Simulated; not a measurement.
Calculated with an electronic-structure code (gas phase, PBE0-D4/def2-TZVP geometries, no zero-point term in ΔE). CCSD(T)/CBS adds triple-zeta CCSD(T) − MP2 to the extrapolated MP2 energy (def2 sets, frozen cores). Functionals use def2-TZVPP. Elements past krypton have def2 core potentials. For Hf, Mg outer-core shells are correlated without core-valence functions, which leaves a few kJ/mol of doubt a bond. Each species was taken in one conformer, which may not be the lowest.

Reaction (redistribution): `C[O][Mg][CH3]` + `C[N](C)[Hf]([Cl])([N](C)C)[N](C)C` → `[CH3][Mg][N](C)C` + `C[O][Hf]([Cl])([N](C)C)[N](C)C`

| species | r2SCAN0 energy (Eh) |
| --- | --- |
| `C[O][Mg][CH3]` | -355.06903 |
| `C[N](C)[Hf]([Cl])([N](C)C)[N](C)C` | -911.95414 |
| `[CH3][Mg][N](C)C` | -374.46285 |
| `C[O][Hf]([Cl])([N](C)C)[N](C)C` | -892.55752 |

**Question.** Work out ΔE.

**Answer.** ΔE = (-374.46285) + (-892.55752) − (-355.06903) − (-911.95414) = 0.00280 Eh = +7.4 kJ/mol. CCSD(T)/CBS gives +12.9 kJ/mol.

Largest T1 diagnostic among the species: 0.014.

In def2-TZVPP, CCSD(T) changes the Hartree–Fock value by +11.9 kJ/mol (the triples alone add +1.7 kJ/mol) and MP2 changes it by +15.1 kJ/mol. Leaving LDA and LC-ωPBE aside and taking each functional with its dispersion term where it has one, the values, not all of them listed here, spread over 4.0 kJ/mol, from B2PLYP to r2SCAN-D4. LDA lies +4.0 kJ/mol from PBE without D4. The D4 term adds +6.5 kJ/mol with B3LYP and +4.5 kJ/mol with PBE0; it sums over pairs of atoms, weighted by their polarisabilities, and B3LYP, whose exchange is more repulsive, gets the larger term.

B3LYP here is the variant with VWN-RPA as its local correlation; programs differ in this.

Wall times of runs on species here (10 to 29 atoms): PBE0-D4/def2-TZVPP single point (4 runs), 3.2 to 16 s each on 2 to 11 threads, plus one NVIDIA H100 GPU for 2 of the runs; CCSD(T)/def2-TZVPP single point (4 runs), 2.1 to 7.4 min each on 2 to 11 threads, plus one NVIDIA H100 GPU for 2 of the runs. The processor was AMD EPYC 7R13 (where recorded). Some hosts and some GPUs were shared, and the program was a development build.
